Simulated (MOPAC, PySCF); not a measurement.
[Ti(NH2)(CH3)3], neutral singlet in the gas phase. 

Z-matrix (Å, degrees):
```
Ti
N 1 1.8748
H 2 1.0251 1 128.11
H 2 1.0255 3 109.35 1 -179.97
C 1 2.0852 2 114.64 3 1.15
H 5 1.1087 1 111.19 2 -2.51
H 5 1.1089 6 108.67 1 120.89
H 5 1.1089 6 108.71 7 118.24
C 1 2.0905 2 108.27 3 125.46
H 9 1.1071 1 111.80 2 54.52
H 9 1.1082 10 108.77 1 121.81
H 9 1.1094 10 108.80 11 118.45
C 1 2.0906 2 107.83 3 -122.46
H 13 1.1068 1 112.11 2 -51.90
H 13 1.1084 14 108.74 1 -121.50
H 13 1.1094 14 108.88 15 -118.44
```
Charge 0, multiplicity 1.

All levels are single points at this geometry (TPSS-D3(BJ)/def2-SVP); Pople sets use spherical d functions. Orbital energies aren't observables, and empty levels follow the basis.

B3LYP/6-311+G** (LANL2DZ on Ti) in PySCF gives HOMO (eV) = -7.14.

Problem. Estimate the HOMO (eV) from each of these levels: B3LYP-D3(BJ)/def2-TZVP in PySCF; TPSSh-D3(BJ)/def2-TZVP in PySCF; M06-2X/6-31G* (LANL2DZ on Ti) in PySCF; HF/3-21G in PySCF; HF/6-31G* (LANL2DZ on Ti) in PySCF; HF/STO-3G in PySCF; PM6 in MOPAC; PM7 in MOPAC.

Solution. 
| level | HOMO (eV) |
|---|---|
| B3LYP-D3(BJ)/def2-TZVP in PySCF | -7.05 |
| TPSSh-D3(BJ)/def2-TZVP in PySCF | -6.54 |
| M06-2X/6-31G* (LANL2DZ on Ti) in PySCF | -8.43 |
| HF/3-21G in PySCF | -10.50 |
| HF/6-31G* (LANL2DZ on Ti) in PySCF | -10.58 |
| HF/STO-3G in PySCF | -8.89 |
| PM6 in MOPAC | -8.50 |
| PM7 in MOPAC | -9.11 |
